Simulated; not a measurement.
Correlation energies of C$_{2}$H$_{6}$AlFS (`[CH3][AlH][S]CF`) by basis set

```xyz
11

C     0.336    0.694    2.346
Al    0.462    0.041    0.521
S    -1.159    0.486   -0.885
C    -0.624   -0.506   -2.300
F    -1.036   -1.812   -2.182
H     0.314   -0.142    3.052
H    -0.558    1.297    2.513
H     1.210    1.300    2.606
H     1.679   -0.774   -0.086
H    -1.087   -0.082   -3.192
H     0.463   -0.502   -2.393
```

The species carries charge 0 and has multiplicity 1. Geometry: relaxed with PBE0-D4/def2-TZVP. It is one conformer, not always the lowest. Frozen core, restricted reference. CBS rows extrapolate triple and quadruple zeta; past MP2 they add the triple-zeta difference.

```tsv
basis	HF (Eh)	MP2 corr.	CCSD corr.	(T)	CCSD(T) total
def2-TZVPP	?	?	-0.90024	-0.03456	?
def2-QZVPP	?	-0.92014	–	–	–
CBS(def2)	?	-0.97118	-1.02018	as TZ	?
```

(1) Fill in the withheld values. (Estimate.)

Results:

(1) The program gave: def2-TZVPP HF (Eh): -818.24491; def2-TZVPP MP2 corr.: -0.85124; def2-TZVPP CCSD(T) total: -819.17971; def2-QZVPP HF (Eh): -818.27124; CBS(def2) HF (Eh): -818.27487; CBS(def2) CCSD(T) total: -819.32961.

Wall-clock times of runs on this molecule (11 atoms): PBE0-D4/def2-TZVPP single point, 3 s; MP2/def2-QZVPP single point, 21 s; PBE0-D4/def2-TZVP relaxation, 42 s; CCSD(T)/def2-TZVPP single point, 2.3 min. They ran on 4 threads of Arm Neoverse V1. The hosts were shared, and the program was a development build.
